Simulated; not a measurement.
Values are calculated unless marked as measured or tabulated.
Kinetic energies: the exact non-interacting value of the Kohn-Sham orbitals and orbital-free approximations, as 100 (|E| - |E exact|)/|E exact|, negative where the magnitude is too small. Species: La55+ [He]; Li [He] 2s1; Ag46+ 1s1. Code: a radial shooting solver on a logarithmic mesh with Libxc functionals. Model: non-relativistic Kohn-Sham, PBE, spin-polarised, spherical densities, point nucleus. Every spin shell is full or empty, so the densities are truly spherical. Functionals are evaluated on that one density, not self-consistently.

| functional | La55+ | Li | Ag46+ |
|---|---|---|---|
| exact (hartree) | 3212.75 | 7.41580 | 1104.19 |
| Thomas-Fermi | -8.28 | -10.26 | -8.23 |
| von Weizsacker | 0.00 | -2.71 | 0.00 |
| TF + vW/5 | +11.72 | +9.20 | +11.77 |
| LC94 | +2.32 | +0.33 | +2.37 |
| APBEK | +2.16 | +0.28 | +2.21 |
| revAPBEK | +3.05 | +1.14 | +3.10 |
| Pearson | -2.26 | -4.09 | -2.22 |
| PG1 | +55.40 | +50.11 | +55.49 |

Cost: 3 timed runs behind this took 0.08 to 0.13 s of wall time each, on one thread (processor not recorded).
